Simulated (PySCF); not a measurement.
# How the electrostatic solvation energy scales with the dielectric constant

System: HF₂InS (SMILES [F][In]([F])[SH]), singlet, at a GFN2-xTB geometry (such geometries of metal compounds can be far from the true shape) (core potentials on In). Level: PBE0/def2-SVP (PySCF). Sums are taken with unrounded values, so a last digit can differ.

IEF-PCM at a fixed geometry gives E(solvent) - E(gas) = -11.54 kcal/mol in acetonitrile (ε = 35.688). Other solvents: 2-propanol (ε = 19.264), tetrahydrofuran (ε = 7.4257), chloroform (ε = 4.7113).

**Question.** Estimate the other solvents by scaling with f(ε) = (ε - 1)/(2ε + 1) (Onsager, for a dipole).

**Answer.** f = 0.4793 for acetonitrile; each estimate is -11.54 × f(ε)/0.4793.
| solvent | f(ε) | estimate (kcal/mol) | IEF-PCM run (kcal/mol) |
|---|---|---|---|
| 2-propanol | 0.4621 | -11.13 | -11.10 |
| tetrahydrofuran | 0.4054 | -9.76 | -9.68 |
| chloroform | 0.3561 | -8.57 | -8.45 |
The scaling leaves out higher multipoles, the cavity's shape and the solute's polarisation. Cavity and dispersion terms are in neither column.
